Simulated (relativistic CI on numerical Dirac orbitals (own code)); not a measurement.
## Calculated levels, Cm17+

Computed by Dirac-Coulomb-Breit CI, KLI orbitals optimised for each configuration, model QED (radiative potential, 1s self-energy scaled to tabulated hydrogen-like ionisation energies), unscaled Slater integrals (own radial code, finite nucleus).

Configuration list (outside the closed core [Kr] 4d10 4f14 5s2): 5p6.5d10.6s, 5p6.5d10.6p, 5p6.5d10.5f, 5p6.5d10.6d, 5p6.5d9.6s.5f, 5p6.5d10.6f, 5p6.5d9.6s2, 5p6.5d10.6g, 5p6.5d10.7s, 5p6.5d10.5g, 5p6.5d9.6s.5g, 5p6.5d9.6s.6p, 5p6.5d10.7p, 5p5.5d10.6s.5f, 5p6.5d10.7d, 5p6.5d10.8s, 5p6.5d9.6s.6d, 5p6.5d10.8p. Double excitations out of closed p, d and f shells are left out; levels of such configurations are missing from the list, as are those of other unlisted configurations, and high levels can miss mixing partners.

The lowest level is 5p6.5d10.6s 2S_1/2, with 100 % of that term; Hund's rules for 5p6.5d10.6s give 2S with J = 1/2, in agreement.

```csv
No.,Configuration,Term,J,E (eV),%,Next component (%),Landé g
1,5p6.5d10.6s,2S,1/2,0.000,100,,2.001
2,5p6.5d10.5f,2F°,5/2,25.755,100,,0.855
3,5p6.5d10.5f,2F°,7/2,27.814,100,,1.142
4,5p6.5d10.6p,2P°,1/2,27.884,99,1 5p6.5d9.6s.5f 2P°,0.665
5,5p6.5d10.6p,2P°,3/2,51.623,99,1 5p6.5d9.6s.5f 2P°,1.333
6,5p6.5d10.6d,2D,3/2,94.836,100,,0.799
7,5p6.5d10.6d,2D,5/2,98.762,97,3 5p6.5d9.6s2 2D,1.200
8,5p6.5d9.6s2,2D,5/2,103.251,97,3 5p6.5d10.6d 2D,1.199
9,5p6.5d9.6s2,2D,3/2,115.328,100,,0.797
10,5p6.5d9.6s.5f,4P°,1/2,120.748,93,4 2P°,2.522
11,5p6.5d9.6s.5f,4P°,3/2,122.038,80,14 4D°,1.619
12,5p6.5d9.6s.5f,2P°,1/2,123.685,79,19 4D°,0.563
13,5p6.5d9.6s.5f,4P°,5/2,124.106,45,36 4D°,1.441
14,5p6.5d9.6s.5f,4H°,11/2,124.890,66,30 2H°,1.124
15,5p6.5d9.6s.5f,4H°,9/2,125.314,47,46 2H°,0.954
16,5p6.5d9.6s.5f,4H°,13/2,125.488,100,,1.230
17,5p6.5d9.6s.5f,2P°,3/2,125.675,31,24 2D°,0.979
18,5p6.5d9.6s.5f,4F°,7/2,126.054,51,27 4D°,1.245
19,5p6.5d9.6s.5f,4F°,5/2,126.423,34,24 2D°,1.145
20,5p6.5d9.6s.5f,4F°,9/2,127.122,39,37 4G°,1.190
21,5p6.5d9.6s.6p,4P°,5/2,127.158,31,22 4D°,1.308
22,5p6.5d9.6s.5f,2D°,3/2,127.257,49,26 2P°,0.863
23,5p6.5d9.6s.5f,2G°,7/2,127.567,41,22 4G°,0.913
24,5p6.5d9.6s.5f,2H°,11/2,127.706,91,9 4H°,1.093
25,5p6.5d9.6s.5f,2F°,5/2,127.955,40,39 2D°,1.036
26,5p6.5d9.6s.5f,2G°,9/2,128.637,42,42 4F°,1.185
27,5p6.5d9.6s.5f,4G°,11/2,129.323,80,19 2H°,1.236
28,5p6.5d9.6s.6p,4F°,7/2,129.671,26,22 2F°,1.187
29,5p6.5d9.6s.5f,2F°,7/2,129.825,34,17 4D°,1.186
30,5p6.5d9.6s.6p,2F°,5/2,129.908,39,19 4P°,1.073
```

Energies count from the lowest computed level; ° marks odd parity.

The mean weight of the leading LS term, summed over parents, in these 30 levels is 68 %, and that of the leading jj configuration (from the same eigenvectors) 86 %, so jj coupling describes them better and the LS labels are nominal.

At this charge transitions that keep the count of f electrons are usually good to a few per cent. Levels that differ in their count of f electrons can be misplaced by several ten thousand cm⁻¹, since the correlation energy of f electrons is missing or only estimated; rates across such gaps can be off by orders of magnitude.

LS names give the leading component of a level, which can be under half, so a name can repeat, a term be missing and a line seem to break the LS rules.

Cost: the calculation behind this took 2.2 s (wall time) on one thread of Intel Xeon 6975P-C (Granite Rapids). The host was shared with other jobs.
